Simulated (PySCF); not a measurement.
Si(H)2(OMe)2 (C2H8O2Si), SMILES CO[SiH2]OC. Atoms are numbered in the order given.

```xyz
13

Si    -0.0773    -0.6768     0.4606
O      1.5034    -0.4975     0.0203
C      2.1354     0.7578    -0.0990
O     -1.0171     0.1812    -0.6058
C     -2.3119     0.6670    -0.3546
H     -0.3334    -0.1251     1.8290
H     -0.3527    -2.1342     0.4139
H      3.1735     0.5988    -0.4286
H      1.6240     1.3961    -0.8402
H      2.1581     1.2947     0.8679
H     -2.4028     1.1007     0.6594
H     -2.5458     1.4558    -1.0868
H     -3.0711    -0.1297    -0.4568
```
Charge 0, spin multiplicity 1.

The structure is a stationary point at ωB97X-D3(BJ)/def2-SVP. One conformer was computed; it need not be the lowest.

Two levels are set side by side: PBE/pcSseg-1 (PySCF) and PBE0/pcSseg-1 (PySCF). GIAO shifts against H2O (¹⁷O), TMS (²⁹Si), TMS (¹H), TMS (¹³C) at the same level; non-relativistic, no solvent, atoms listed together averaged. Differences are taken from unrounded values.

```csv
quantity,PBE0,PBE,PBE minus PBE0
δ(²⁹Si) of Si1 (ppm),-20.8,-21.6,-0.8
"δ(¹³C) of C3, C5 (ppm)",54.7,56.5,1.8
```

Rough cost on one machine, each run with all the roots and properties that it gave: PBE0 against PBE within a factor of 2.
